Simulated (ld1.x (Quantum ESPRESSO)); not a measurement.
## Pseudopotential generation for Tm: TM, PBEsol, scalar-relativistic.

| Quantity | Value |
| --- | --- |
| Element | Tm (Z = 69) |
| Generator | ld1.x (Quantum ESPRESSO) 7.5 |
| Type | norm-conserving Troullier–Martins (Kleinman–Bylander form) |
| Functional | PBEsol |
| Relativity | scalar-relativistic |
| Frozen core | [Kr] 4d10 |
| Valence charge | 23 |
| Reference configuration | 4f13 5s2 5p6 5d0 6s2 6p0 |
| Partial waves | 5s (bound): rc 1.80 bohr; 5p (bound): rc 1.75 bohr; 4f (bound): rc 0.80 bohr; 5d (bound, empty): rc 3.15 bohr |
| Local potential | the d channel |
| Core correction | Bessel-smoothed model core inside 0.65 bohr |

Occupied shells without a wave of their own: 6s. They enter only through the test configuration that unscreens the potential, and ld1.x also counts them in the model core charge.

All-electron outer shells of the reference configuration (PBEsol, scalar-relativistic, ld1.x):

```json
{"shell": "4p", "level (eV)": "-325.97", "outermost node (bohr)": "0.26", "outermost maximum (bohr)": "0.49"}
{"shell": "4d", "level (eV)": "-171.48", "outermost node (bohr)": "0.24", "outermost maximum (bohr)": "0.50"}
{"shell": "5s", "level (eV)": "-53.42", "outermost node (bohr)": "0.59", "outermost maximum (bohr)": "1.10"}
{"shell": "5p", "level (eV)": "-26.94", "outermost node (bohr)": "0.64", "outermost maximum (bohr)": "1.26"}
{"shell": "6s", "level (eV)": "-3.89", "outermost node (bohr)": "1.49", "outermost maximum (bohr)": "3.33"}
{"shell": "4f", "level (eV)": "-3.14", "outermost node (bohr)": "–", "outermost maximum (bohr)": "0.50"}
{"shell": "6p", "level (eV)": "-1.10", "outermost node (bohr)": "1.84", "outermost maximum (bohr)": "4.67"}
{"shell": "5d", "level (eV)": "-0.80", "outermost node (bohr)": "0.72", "outermost maximum (bohr)": "2.10"}
```

Does this generation succeed?

No. ld1.x (Quantum ESPRESSO) 7.5 stopped with "run_pseudo: Errors in PS-KS equation": the pseudo-atom solver did not find the valence states with the expected number of nodes, which is the usual sign of a ghost state. Before that it printed "Warning: n=2, l=0 expected 1 nodes, found 2".

Time and hardware: the run behind this lasted 0.68 s of wall time on one thread (processor not recorded).
